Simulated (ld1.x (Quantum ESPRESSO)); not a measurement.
**Fr (Z = 87): PAW pseudisation with revPBE, scalar-relativistic reference atom.**

| Quantity | Value |
| --- | --- |
| Element | Fr (Z = 87) |
| Generator | ld1.x (Quantum ESPRESSO) 7.5 |
| Type | PAW |
| Functional | revPBE |
| Relativity | scalar-relativistic |
| Frozen core | [Xe] 4f14 5d10 |
| Valence charge | 9 |
| Reference configuration | 6s2 6p6 7s1 7p0 |
| Partial waves | 6s (bound): rcut 2.50, rcutus 2.75 bohr; 7s (bound): rcut 2.50, rcutus 2.75 bohr; 6p (bound): rcut 3.60, rcutus 4.40 bohr; 7p (bound, empty): rcut 3.60, rcutus 4.40 bohr; 6d channel at 0.45 Ry: rcut 3.70, rcutus 5.10 bohr |
| Local potential | all-electron potential smoothed inside 2.00 bohr (lloc = -2) |
| Core correction | Bessel-smoothed model core, default radius (core density twice the valence density) |
| Augmentation charge | PSQ, inside the norm-conserving radii |

Calculated quality:

- Configuration tests: test run stopped at test 1 of 5 (negative rho)
- Lowest eigenvalue of the overlap operator: -2.00 (s channel); it is negative, so in a basis up to 400 Ry S is not positive definite and the file is unfit for use
- Density cutoff estimated by the generator: 58 Ry

The ghost test of this file was not conclusive. Its overlap operator is not positive definite in a basis up to 400 Ry (lowest eigenvalue s -2.00, p -0.53, d -0.87), so the file is unfit for use: the generalised eigenproblem breaks down once the basis is large enough, and its test numbers describe a broken file.

Generation and tests took about 2.4 s on one core of a shared server CPU.
